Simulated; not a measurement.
**Two structures, one formula**

The two ends of one reaction step of CH7AlO4, closed shell (PBE0-D4/def2-TZVP).

A:

```xyz
13
angstrom
Al -0.3256 -0.5978 0.3994
O 1.4089 -1.4812 0.6321
O -0.9684 -1.8848 -0.5415
O -1.1323 -0.3177 1.8760
H 1.9840 -0.8961 0.1156
O 0.5018 0.6881 -0.3897
C 0.0812 1.8899 -0.9534
H 1.3200 -2.3138 0.1483
H -1.8365 -2.2383 -0.3596
H -0.9417 0.4399 2.4243
H -0.5943 2.4480 -0.2906
H 0.9457 2.5322 -1.1554
H -0.4425 1.7314 -1.9052
```

B:

```csv
atom,x (Å),y (Å),z (Å)
Al1,-0.1775,-0.8439,0.5805
O2,1.3926,-1.5542,0.6923
O3,-1.1461,-1.2333,-0.7830
O4,-1.0797,-0.4515,1.9794
H5,1.5622,0.4582,-0.2979
O6,0.6883,0.7832,-0.0410
C7,0.1059,1.6167,-1.0504
H8,1.5536,-2.4893,0.5982
H9,-2.0834,-1.3763,-0.6669
H10,-0.6628,-0.3921,2.8362
H11,-0.8133,2.0163,-0.6284
H12,0.7887,2.4350,-1.2794
H13,-0.1284,1.0313,-1.9394
```

Computed with an electronic-structure code (basis: def2-TZVPP); correlated methods freeze the cores. B3LYP uses VWN-RPA correlation.

Which structure is lower at CCSD(T), and by how much? (To be estimated.)

The calculation gives: B, by 3.52 kcal/mol (electronic energy, against the other). By their contacts, A is CH₇AlO₄ ([CH3][O][Al]([OH])([OH])[OH2]) and B is CH₇AlO₄ ([CH3][OH][Al]([OH])([OH])[OH]).

All methods give the same order:

| method | E(B) − E(A) (kcal/mol) |
| --- | --- |
| SPW92 | -2.02 |
| PBE-D4 | -2.52 |
| BLYP-D4 | -3.25 |
| r2SCAN-D4 | -2.96 |
| B97M-V | -2.72 |
| PBE0-D4 | -2.69 |
| B3LYP-D4 | -3.31 |
| r2SCAN0-D4 | -3.01 |
| BHLYP-D4 | -3.56 |
| CAM-B3LYP-D4 | -3.41 |
| wB97X-V | -3.41 |
| wB97M-V | -3.28 |
| B2PLYP | -3.26 |
| PBE-QIDH | -2.94 |
| RPA on PBE | -3.65 |
| HF | -3.74 |
| MP2 | -3.49 |
| CCSD | -3.61 |
| CCSD(T) | -3.52 |

No T1 diagnostic of these runs exceeds 0.012.

Labels in which every atom is bracketed show which atoms are joined, not bond orders.

For scale, one of the runs: CCSD(T)/def2-TZVPP, 295 basis functions, launched by `dft run in.yaml --threads 8 --pin off --events-out ev --progress --plain --max-ram 19148MiB`. The run took 3.5 min on 8 CPU threads of an Arm Neoverse V2 (shared host), with 10 GiB of host memory at its peak.
